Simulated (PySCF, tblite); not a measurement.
Isomers of C5H11FSi. Computed with GFN2-xTB (tblite): harmonic, unscaled wavenumbers at the GFN2-xTB geometry, gas phase. This tight-binding method is rough: wavenumbers can miss measured ones by several per cent, in bad cases by 10 to 20. Modes of hydrogen on silicon can be 10 to 20 % off. One conformer each.

Electronic energies: PBE0/pcSseg-1 single points on the GFN2-xTB geometries (PySCF, gas phase).

| SMILES | electronic energy, lowest = 0 (kJ/mol) |
| --- | --- |
| CC/C=C/C[SiH2]F | 32.0 |
| C/C=C(\F)[SiH2]CC | 182.4 |
| C[SiH](C)/C=C/CF | 147.3 |
| C[C@@H]1[SiH2]CC[C@@H]1F | 109.7 |
| CC[C@@H]1C[C@]1(F)[SiH3] | 245.2 |
| CC[C@H]1C[Si@@H](F)C1 | 0.0 |
| CC/C=C/[SiH2]CF | 220.1 |

**Question.** How do GFN2-xTB zero-point energies change the relative energies?

**Answer.** 
| SMILES | ZPE (kJ/mol) | of it from modes above 1550 cm⁻¹ | electronic (kJ/mol) | with ZPE, lowest = 0 (kJ/mol) | lowest mode (cm⁻¹) | rings |
| --- | --- | --- | --- | --- | --- | --- |
| CC[C@H]1C[Si@@H](F)C1 | 390.5 | 193.7 | 0.0 | 0.0 | 48 | 1 |
| CC/C=C/C[SiH2]F | 377.8 | 200.1 | 32.0 | 19.3 | 37 | 0 |
| C[C@@H]1[SiH2]CC[C@@H]1F | 384.6 | 188.0 | 109.7 | 103.8 | 70 | 1 |
| C[SiH](C)/C=C/CF | 375.0 | 203.4 | 147.3 | 131.9 | 24 | 0 |
| C/C=C(\F)[SiH2]CC | 374.0 | 199.4 | 182.4 | 166.0 | 21 | 0 |
| CC/C=C/[SiH2]CF | 374.0 | 198.4 | 220.1 | 203.6 | 20 | 0 |
| CC[C@@H]1C[C@]1(F)[SiH3] | 372.6 | 186.2 | 245.2 | 227.3 | 66 | 1 |

The zero-point energies span 17.9 kJ/mol, from `CC[C@@H]1C[C@]1(F)[SiH3]` to `CC[C@H]1C[Si@@H](F)C1`. The order is unchanged.

**Question.** And how do the electronic energies of GFN2-xTB itself compare?

**Answer.** `CC[C@H]1C[Si@@H](F)C1` 0.0; `CC/C=C/C[SiH2]F` 3.6; `C[C@@H]1[SiH2]CC[C@@H]1F` 100.9; `C[SiH](C)/C=C/CF` 239.9; `C/C=C(\F)[SiH2]CC` 206.8; `CC/C=C/[SiH2]CF` 223.3; `CC[C@@H]1C[C@]1(F)[SiH3]` 163.2 kJ/mol, lowest = 0. Against the energies above, taken from the same isomer `CC[C@H]1C[Si@@H](F)C1`, the largest difference is 92.6 kJ/mol.

**Question.** What do entropy and thermal enthalpy add at 298.15 K and 1 bar (rigid rotor, harmonic oscillator, one conformer each)?

**Answer.** 
| SMILES | point group | symmetry number | S (J/(mol K)) | H − H(0) (kJ/mol) | ZPE + H − H(0) − TS (kJ/mol) |
| --- | --- | --- | --- | --- | --- |
| CC[C@H]1C[Si@@H](F)C1 | C1 | 1 | 383.1 | 25.45 | 301.7 |
| CC/C=C/C[SiH2]F | C1 | 1 | 418.5 | 28.72 | 281.7 |
| C[C@@H]1[SiH2]CC[C@@H]1F | C1 | 1 | 366.9 | 24.18 | 299.4 |
| CC[C@@H]1C[C@]1(F)[SiH3] | C1 | 1 | 394.2 | 27.23 | 282.3 |

Not tabulated: `C[SiH](C)/C=C/CF` (lowest mode only 24 cm⁻¹); `C/C=C(\F)[SiH2]CC` (lowest mode only 21 cm⁻¹); `CC/C=C/[SiH2]CF` (lowest mode only 20 cm⁻¹).

Wall times with 18 atoms in the input: PBE0/pcSseg-1 NMR shielding in PySCF (7 runs), 29 to 62 s each. They ran on one thread of Arm Neoverse N1 or Arm Neoverse V1. Each time covers all that its run computed. The hosts were shared, so the times are rough.
